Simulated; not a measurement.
Reaction (substitution at a C–N bond): `NCNCO` + `S[SiH2]S` → `OCS[SiH2]S` + `NCN`

Computed with an electronic-structure code on PBE0-D4/def2-TZVP structures; ΔE is electronic, products minus reactants. CBS: MP2 limit from def2 TZ/QZ plus the TZ coupled-cluster correction, frozen cores. DFT in def2-TZVPP. Each species was taken in one conformer, which may not be the lowest.

CCSD(T)/CBS gives +0.04 eV.

Question: Another level gave -0.02 eV. Which?
A. B2PLYP/def2-TZVPP
B. CCSD/def2-TZVPP
C. HF/def2-TZVPP
D. PBE/def2-TZVPP

Answer: D. PBE -0.02, CCSD/def2-TZVPP 0.13, HF/def2-TZVPP 0.21, B2PLYP 0.07 eV.

Largest T1 diagnostic among the species: 0.012.

In def2-TZVPP, CCSD(T) changes the Hartree–Fock value by −0.12 eV (the triples alone add −0.04 eV) and MP2 changes it by −0.15 eV. From PBE to PBE0 (25 % exact exchange), in def2-TZVPP and without D4, ΔE moves by +0.05 eV. The D4 term adds −0.05 eV with B3LYP and −0.03 eV with PBE0; it sums over pairs of atoms, weighted by their polarisabilities, and B3LYP, whose exchange is more repulsive, gets the larger term.

B3LYP here is the variant with VWN-RPA as its local correlation; programs differ in this.

CCSD(T)/CBS has its own doubt, a few kJ/mol and more with outer-core shells, so smaller differences from it don't rank the levels.

Wall times of runs on species here (7 to 13 atoms): PBE0-D4/def2-TZVPP single point (4 runs), 1.9 to 4.5 s each on 2 to 4 threads; PBE0-D4/def2-TZVP vibrational analysis (2 runs), 65 to 75 s each on 2 threads. They ran on various Arm Neoverse and Intel Xeon processors (where recorded). Some hosts were shared with other jobs. The program was a development build.
